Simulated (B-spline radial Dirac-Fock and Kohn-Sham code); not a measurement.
# Electron momentum distribution of Cm³⁺: Compton profiles

System: curium as Cm³⁺ in the configuration 1s2 2s2 2p6 3s2 3p6 3d10 4s2 4p6 4d10 4f14 5s2 5p6 5d10 5f6 6s2 6p6 7s1 (an excited configuration).

The run's input, task.json:

```json
{"items": [{
  "Z": 96,
  "q": 3,
  "cfg": [[1, 0, 2], [2, 0, 2], [2, 1, 6], [3, 0, 2], [3, 1, 6], [3, 2, 10], [4, 0, 2], [4, 1, 6], [4, 2, 10], [4, 3, 14], [5, 0, 2], [5, 1, 6], [5, 2, 10], [5, 3, 6], [6, 0, 2], [6, 1, 6], [7, 0, 1]],
  "A": 247,
  "rrms": 5.8153,
  "do": ["scatter"],
  "s": [0.0, 0.04, 0.05, 0.06, 0.08, 0.1, 0.12, 0.15, 0.19, 0.24, 0.3, 0.37, 0.47, 0.58, 0.73, 0.91, 1.14, 1.42, 1.78, 2.22, 2.77, 3.47, 4.34],
  "pz": [0, 0.1, 0.14, 0.2, 0.27, 0.38, 0.53, 0.74, 1.0, 1.5, 2.0, 2.8, 4.0, 5.5, 7.7, 11.0, 15.0, 21.0, 29.0, 41.0, 58.0],
  "hv_scatter": [1000, 5000, 8047.8, 10000, 17479.3, 20000, 100000, 200000]
}]}
```

Run with: `python xray_run.py task.json out`

Method: the impulse approximation on Dirac-Fock orbitals of the configuration average with a finite nucleus. Computed with a radial atomic solver. pz is in atomic units of momentum; subshell profiles are per electron, for a selection of subshells; open shells are spread over both j values by their weights.

```tsv
pz	J total	J 3d3/2	J 4s1/2	J 5d3/2	J 7s1/2
0	10.49	0.0230	0.107	0.131	1.16
0.1	10.40	0.0230	0.107	0.131	1.09
0.14	10.32	0.0230	0.107	0.131	1.02
0.2	10.17	0.0230	0.107	0.131	0.895
0.27	9.948	0.0230	0.107	0.131	0.726
0.38	9.571	0.0230	0.106	0.131	0.465
0.53	9.086	0.0230	0.105	0.131	0.217
0.74	8.495	0.0230	0.104	0.131	0.102
1	7.757	0.0230	0.101	0.130	0.0943
1.5	6.414	0.0230	0.0931	0.127	0.0370
2	5.548	0.0230	0.0835	0.119	0.00964
2.8	4.500	0.0230	0.0659	0.0908	0.00755
4	3.132	0.0230	0.0408	0.0415	0.00207
5.5	2.263	0.0230	0.0204	0.0108	0.000895
7.7	1.649	0.0227	0.0117	0.00560	0.000458
11	0.9897	0.0212	0.0105	0.00334	0.000110
15	0.5754	0.0174	0.00465	0.000743	7.57e-05
21	0.2994	0.0105	0.00120	0.000400	1.33e-05
29	0.1462	0.00418	0.00101	0.000262	9.66e-06
41	0.06139	0.000913	0.000278	6.74e-05	2.88e-06
58	0.02386	0.000122	4.01e-05	9.10e-06	< 1e-6
```

J(0) = 10.49. The 6p3/2 subshell gives the largest part, 15 %.

Mean momentum ⟨p⟩ by subshell (a.u.): 1s1/2 121, 2s1/2 43.0, 2p1/2 55.5, 2p3/2 43.5, 3s1/2 21.1, 3p1/2 25.1, 3p3/2 21.5, 3d3/2 25.8, 3d5/2 24.8, 4s1/2 11.3, 4p1/2 12.8, 4p3/2 11.3, 4d3/2 12.7, 4d5/2 12.3, 4f5/2 13.5, 4f7/2 13.3, 5s1/2 5.77, 5p1/2 6.21, 5p3/2 5.52, 5d3/2 5.64, 5d5/2 5.43, 5f5/2 4.49, 5f7/2 4.39, 6s1/2 2.52, 6p1/2 2.58, 6p3/2 2.20, 7s1/2 1.00.
